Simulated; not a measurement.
Reactions of `[NH2][Al]([SH])[O][SiH3]`.

Calculated with an electronic-structure code (gas phase, PBE0-D4/def2-TZVP geometries, no zero-point term in ΔE). CBS: MP2 limit from def2 TZ/QZ plus the TZ coupled-cluster correction, frozen cores. This one scheme is used for every species. DFT in def2-TZVPP. B3LYP here is the variant with VWN-RPA as its local correlation; programs differ in this. Elements past krypton have def2 core potentials. For Br, Sb, Se outer-core shells are correlated without core-valence functions, which leaves a few kJ/mol of doubt a bond. Scalar relativity is left out up to krypton. One conformer a species, not always the lowest.

```
                                                                                                reaction  MP2/CBS(def2) (kcal/mol)  B3LYP-D4 (kcal/mol)
                         `[NH2][Al]([SH])[O][SiH3]` + `NB(F)S` → `[NH2][Al]([NH2])[SH]` + `FB(S)O[SiH3]`                      13.1                 13.3
                      `[NH2][Al]([SH])[O][SiH3]` + `N=C(N)O` → `N/C(O)=N\[SiH3]` + `[NH2][Al]([OH])[SH]`                      10.3                 10.9
                          `[NH2][Al]([SH])[O][SiH3]` + `NB(O)O` → `[NH2][Al]([OH])[SH]` + `NB(O)O[SiH3]`                       5.0                  5.4
                                   `[NH2][Al]([SH])[O][SiH3]` + HBr → `[SiH3]Br` + `[NH2][Al]([OH])[SH]`                       3.9                  6.3
                              `[NH2][Al]([SH])[O][SiH3]` + `CCCF` → `FCCC[SiH3]` + `[NH2][Al]([OH])[SH]`                      29.1                 30.0
`[NH2][Al]([SH])[O][SiH3]` + `F[Si]N([SiH3])[SiH3]` → `[NH2][Al]([F])[O][SiH3]` + `[SiH3]N([SiH3])[Si]S`                       2.7                  3.2
               `[NH2][Al]([SH])[O][SiH3]` + `[SiH3][SbH2]` → `[SiH3][SbH][SiH3]` + `[NH2][Al]([OH])[SH]`                      15.3                 17.8
                              `[NH2][Al]([SH])[O][SiH3]` + `NBCl` → `[NH2][Al]([NH2])[O][SiH3]` + `SBCl`                      19.0                 19.6
                          `[NH2][Al]([SH])[O][SiH3]` + `NC(O)O` → `NC(O)O[SiH3]` + `[NH2][Al]([OH])[SH]`                       6.9                  7.2
               `[NH2][Al]([SH])[O][SiH3]` + `N[SiH2][SeH]` → `N[SiH2][Se][SiH3]` + `[NH2][Al]([OH])[SH]`                       9.4                 11.9
```

**Question.** Give the CCSD(T)/CBS values in the same order. (An estimate is asked.)

**Answer.** The calculation gave: 12.8, 11.2, 5.1, 4.9, 29.0, 3.5, 16.4, 19.2, 7.2, 10.6 kcal/mol.

Largest T1 diagnostic: 0.014, for `[SiH3]N([SiH3])[Si]S`.

Wall times of runs on species here (2 to 14 atoms): PBE0-D4/def2-TZVPP single point (25 runs), 0.5 to 8.5 s each on 2 to 4 threads; B3LYP-D4/def2-TZVPP single point (25 runs), 0.55 to 12 s each on 2 to 4 threads; PBE0-D4/def2-TZVP relaxation (25 runs), 2.5 s to 2.7 min each on 2 to 4 threads; CCSD(T)/def2-TZVPP single point (25 runs), 0.89 s to 5.4 min each on 2 to 4 threads, plus one NVIDIA H100 GPU for 2 of the runs; PBE0-D4/def2-TZVP vibrational analysis (20 runs), 3.5 s to 7.4 min each on 2 to 4 threads. They ran on various AMD EPYC, Arm Neoverse and Intel Xeon processors (where recorded). Some hosts and some GPUs were shared, so the times are rough. The program was a development build.
